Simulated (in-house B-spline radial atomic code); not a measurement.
Inner levels of polonium as electrons are removed. A shift is the extra binding of the orbital against the neutral atom ([Xe] 4f14 5d10 6s2 6p1/2(2) 6p3/2(2)). The density at the nucleus is averaged over the nuclear charge. Computed with an all-electron radial atomic-structure program (B-spline basis): Dirac-Hartree-Fock, jj configuration that fills j = l - 1/2 first, finite nuclei.

A number in brackets counts the electrons of a j subshell.

| ion | configuration | shift of 4f7/2 (eV) | shift of 3p3/2 (eV) | shift of 4d3/2 (eV) | radius of 4f7/2 (bohr) | radius of 3p3/2 (bohr) | radius of 4d3/2 (bohr) | Σ<r²> (bohr²) |
| --- | --- | --- | --- | --- | --- | --- | --- | --- |
| Po | [Xe] 4f14 5d10 6s2 6p1/2(2) 6p3/2(2) | 0 | 0 | 0 | 0.43055 | 0.17522 | 0.40683 | 75.79 |
| Po+ | [Xe] 4f14 5d10 6s2 6p1/2(2) 6p3/2(1) | ? | ? | ? | ? | ? | ? | ? |
| Po2+ | [Xe] 4f14 5d10 6s2 6p1/2(2) | 17.948 | 17.952 | 17.968 | 0.43052 | 0.17522 | 0.40683 | 51.353 |
| Po3+ | [Xe] 4f14 5d10 6s2 6p1/2(1) | 29.256 | 29.291 | 29.27 | 0.43048 | 0.17522 | 0.4068 | 43.862 |
| Po4+ | [Xe] 4f14 5d10 6s2 | 41.469 | 41.551 | 41.472 | 0.43043 | 0.17522 | 0.40675 | 37.547 |
| Po5+ | [Xe] 4f14 5d10 6s1 | 55.519 | 55.651 | 55.535 | 0.43034 | 0.17522 | 0.40671 | 32.867 |
| Po6+ | [Xe] 4f14 5d10 | 70.255 | 70.455 | 70.286 | 0.43023 | 0.17522 | 0.40665 | 28.645 |
| Po7+ | [Xe] 4f14 5d3/2(4) 5d5/2(5) | 91.511 | 92.105 | 91.73 | 0.42964 | 0.17521 | 0.40652 | 26.492 |
| Po8+ | [Xe] 4f14 5d3/2(4) 5d5/2(4) | ? | ? | ? | ? | ? | ? | ? |
| Po9+ | [Xe] 4f14 5d3/2(4) 5d5/2(3) | 136.59 | 138.22 | 137.24 | 0.42822 | 0.17519 | 0.40617 | 22.693 |
| Po10+ | [Xe] 4f14 5d3/2(4) 5d5/2(2) | ? | ? | ? | ? | ? | ? | ? |
| Po11+ | [Xe] 4f14 5d3/2(4) 5d5/2(1) | 184.82 | 187.83 | 185.96 | 0.42652 | 0.17517 | 0.40572 | 19.412 |

Fill in the row of Po+.

shift of 4f7/2 (eV): 8.3772; shift of 3p3/2 (eV): 8.3761; shift of 4d3/2 (eV): 8.3855; radius of 4f7/2 (bohr): 0.43054; radius of 3p3/2 (bohr): 0.17522; radius of 4d3/2 (bohr): 0.40683; Σ<r²> (bohr²): 61.79.

Fill in the row of Po8+.

shift of 4f7/2 (eV): 113.64; shift of 3p3/2 (eV): 114.71; shift of 4d3/2 (eV): 114.06; radius of 4f7/2 (bohr): 0.42897; radius of 3p3/2 (bohr): 0.1752; radius of 4d3/2 (bohr): 0.40636; Σ<r²> (bohr²): 24.517.

Fill in the row of Po10+.

shift of 4f7/2 (eV): 160.33; shift of 3p3/2 (eV): 162.6; shift of 4d3/2 (eV): 161.22; radius of 4f7/2 (bohr): 0.4274; radius of 3p3/2 (bohr): 0.17518; radius of 4d3/2 (bohr): 0.40596; Σ<r²> (bohr²): 20.997.

Run times: 12 timed runs behind this needed 0.99 to 2 s of wall time each (median 1.5 s), on one thread (processor not recorded).
